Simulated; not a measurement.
Mt, 109 electrons, occupied as [Rn] 5f14 6d7 7s2 (a chosen configuration; the ground configuration is not known). Method: Dirac Kohn-Sham, revPBE, spin-unpolarised, spherical densities, point nucleus; open shells fill j = l - 1/2 first; computed with a radial shooting solver on a logarithmic mesh with Libxc functionals.

Unscreened Slater integrals over Kohn-Sham orbitals (eV). Large and small components are both included.

F0(6d5/2,6d5/2): 11.866
F2(6d5/2,6d5/2): 6.0980
F4(6d5/2,6d5/2): 4.0043
F0(6d5/2,6d3/2): 12.401
F2(6d5/2,6d3/2): 6.3782
G2(6d5/2,6d3/2): 6.3423
G4(6d5/2,6d3/2): 4.1805
F0(6d5/2,7s1/2): 10.098
G2(6d5/2,7s1/2): 3.9602
F0(6d5/2,6p3/2): 14.082
F2(6d5/2,6p3/2): 6.6343
G1(6d5/2,6p3/2): 7.4242
G3(6d5/2,6p3/2): 4.6249
F0(6d3/2,6d3/2): 13.015
F2(6d3/2,6d3/2): 6.7635
F0(6d3/2,7s1/2): 10.389
G2(6d3/2,7s1/2): 3.5786
F0(6d3/2,6p3/2): 15.008
F2(6d3/2,6p3/2): 7.4245
G1(6d3/2,6p3/2): 8.7883
G3(6d3/2,6p3/2): 5.4698
F0(7s1/2,7s1/2): 9.1342
F0(7s1/2,6p3/2): 11.171
G1(7s1/2,6p3/2): 1.5593
F0(6p3/2,6p3/2): 18.399
F2(6p3/2,6p3/2): 10.060

Run time: the calculation behind this needed 0.25 s (wall time) on one thread (processor not recorded).
